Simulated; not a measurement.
## One reagent, a row of partners

Four-centre ligand exchange: BH₂ClO₂ ([OH][B]([OH])[Cl]) meets different reagents, and the same bond of it breaks. Each row is one chosen step, not always the lowest open to these reactants.

Gas-phase electronic energies, without zero-point energy, by CCSD(T) at an estimated basis limit (MP2 extrapolated from triple and quadruple zeta, plus CCSD(T) − MP2 in triple zeta); the program, def2-TZVPP and QZVPP, frozen cores, on PBE0-D4/def2-TZVP structures. Extrapolation: Hartree–Fock as exp(−7.88 √X), correlation as X^−2.97. All energies, in eV, count from the separated reactants, without counterpoise correction; the start and end structures are the complexes reached by relaxing down from the saddle, and deeper ones may exist. Brackets give SMILES, or, where every atom is bracketed, only which atoms are joined. Steps whose reference was doubtful or whose search ended elsewhere are left out.

| reactants | products | broken | formed | start structure | saddle | end structure | saddle by PBE0-D4/TZ |
| --- | --- | --- | --- | --- | --- | --- | --- |
| BH₂ClO₂ ([OH][B]([OH])[Cl]) + H₂O | BH₃O₃ ([OH][B]([OH])[OH]) + HCl | B–Cl, H–O | B–O, Cl–H | -0.171 | ? | -0.656 | 0.404 |
| BH₂ClO₂ ([OH][B]([OH])[Cl]) + HBr | BH₂BrO₂ ([OH][B]([OH])[Br]) + HCl | Br–H, B–Cl | B–Br, Cl–H | -0.081 | 1.277 | -0.023 | 1.037 |
| BH₂ClO₂ ([OH][B]([OH])[Cl]) + CH₄ | CH₅BO₂ ([CH3][B]([OH])[OH]) + HCl | B–Cl, C–H | B–C, Cl–H | -0.053 | 2.455 | 0.604 | 2.218 |
| BH₂ClO₂ ([OH][B]([OH])[Cl]) + SiH₄ | BSiH₅O₂ ([OH][B]([OH])[SiH3]) + HCl | B–Cl, H–Si | B–Si, Cl–H | -0.094 | 2.362 | 0.864 | 2.078 |

Q: What is the height of the saddle for BH₂ClO₂ ([OH][B]([OH])[Cl]) + H₂O? (An estimate is asked for; the value comes from the calculation.)

A: Computed: 0.574 eV relative to the separated reactants, the lowest of the series; above its start structure the barrier is 0.574 − (-0.171) ≈ 0.745 eV.

Q: How do the PBE0-D4 saddles lie against the coupled-cluster estimate?

A: All lower, by 0.170 to 0.284 eV.

The T1 diagnostic stays at or below 0.014. The filled d shells of Br are correlated in sets not built for that, so values that involve them are less sure.

For scale, one of the runs: CCSD(T)/def2-TZVPP, 261 basis functions, launched by `dft run in.yaml --threads 8 --pin off --events-out ev --progress --plain --max-ram 19148MiB`. The run took 71 s on 8 CPU threads of an Intel Xeon Platinum 8175M (shared host), with 6.2 GiB of host memory at its peak.
